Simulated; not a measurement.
Which method gave which barrier?

Saddle point of C$_{3}$H$_{13}$NSi, singlet (C₃H₁₀Si (C[SiH](C)C) + NH₃ → C₂H₉NSi (C[SiH](C)N) + CH₄; bonds formed: Si1–N7, C2–H6; bonds broken: Si1–C2, H6–N7), PBE0-D4/def2-TZVP structure:

```json
{"atom": "Si1", "x (Å)": "-0.0982", "y (Å)": "0.7007", "z (Å)": "-0.0304"}
{"atom": "C2", "x (Å)": "0.2972", "y (Å)": "-1.6926", "z (Å)": "0.0705"}
{"atom": "C3", "x (Å)": "-0.5184", "y (Å)": "0.4531", "z (Å)": "-1.8374"}
{"atom": "C4", "x (Å)": "-1.3180", "y (Å)": "0.4582", "z (Å)": "1.3688"}
{"atom": "H5", "x (Å)": "0.0060", "y (Å)": "2.2232", "z (Å)": "-0.0200"}
{"atom": "H6", "x (Å)": "1.3951", "y (Å)": "-0.5911", "z (Å)": "0.4047"}
{"atom": "N7", "x (Å)": "1.7178", "y (Å)": "0.5048", "z (Å)": "0.4557"}
{"atom": "H8", "x (Å)": "0.8562", "y (Å)": "-2.1892", "z (Å)": "-0.7347"}
{"atom": "H9", "x (Å)": "-0.7603", "y (Å)": "-1.8591", "z (Å)": "-0.1505"}
{"atom": "H10", "x (Å)": "0.4970", "y (Å)": "-2.2534", "z (Å)": "0.9953"}
{"atom": "H11", "x (Å)": "-1.2236", "y (Å)": "1.2279", "z (Å)": "-2.1515"}
{"atom": "H12", "x (Å)": "0.3872", "y (Å)": "0.5872", "z (Å)": "-2.4387"}
{"atom": "H13", "x (Å)": "-0.9264", "y (Å)": "-0.5314", "z (Å)": "-2.0623"}
{"atom": "H14", "x (Å)": "-0.7770", "y (Å)": "0.4035", "z (Å)": "2.3193"}
{"atom": "H15", "x (Å)": "-1.9941", "y (Å)": "1.3146", "z (Å)": "1.4282"}
{"atom": "H16", "x (Å)": "-1.8952", "y (Å)": "-0.4610", "z (Å)": "1.2718"}
{"atom": "H17", "x (Å)": "1.9708", "y (Å)": "0.8955", "z (Å)": "1.3571"}
{"atom": "H18", "x (Å)": "2.3838", "y (Å)": "0.8091", "z (Å)": "-0.2458"}
```

Computed with an electronic-structure code (basis: def2-TZVPP, with def2-QZVPP for the basis limit); correlated methods freeze the cores. B3LYP uses VWN-RPA correlation. Extrapolation: Hartree–Fock as exp(−7.88 √X), correlation as X^−2.97. Four methods, as single points on the PBE0-D4 structures, gave these electronic barriers from the start structure: 2.061, 2.347, 2.540, 3.094 eV.

(1) The methods were, in alphabetical order, B3LYP-D4, BHLYP-D4, HF, PBE-D4. Which gave which? (Judge from chemistry; the calculation decides.)

T1 diagnostic: at most 0.010.

Results:

(1) By the calculation: PBE-D4 2.061; B3LYP-D4 2.347; BHLYP-D4 2.540; HF 3.094 eV. For comparison, CCSD(T) at an estimated basis limit (MP2 extrapolated from triple and quadruple zeta, plus CCSD(T) − MP2 in triple zeta) gives 2.386 eV.

For scale, one of the runs: CCSD(T)/def2-TZVPP, 348 basis functions, launched by `dft run in.yaml --threads 4 --pin off --events-out ev --progress --plain --max-ram 46080MiB --backend cuda --devices 0, --max-vram 37GiB`. Time: 6.5 s of wall clock on 4 CPU threads of an AMD EPYC 7R13 and a share of one NVIDIA H100; the host was shared. Peak host memory: 0.89 GiB.
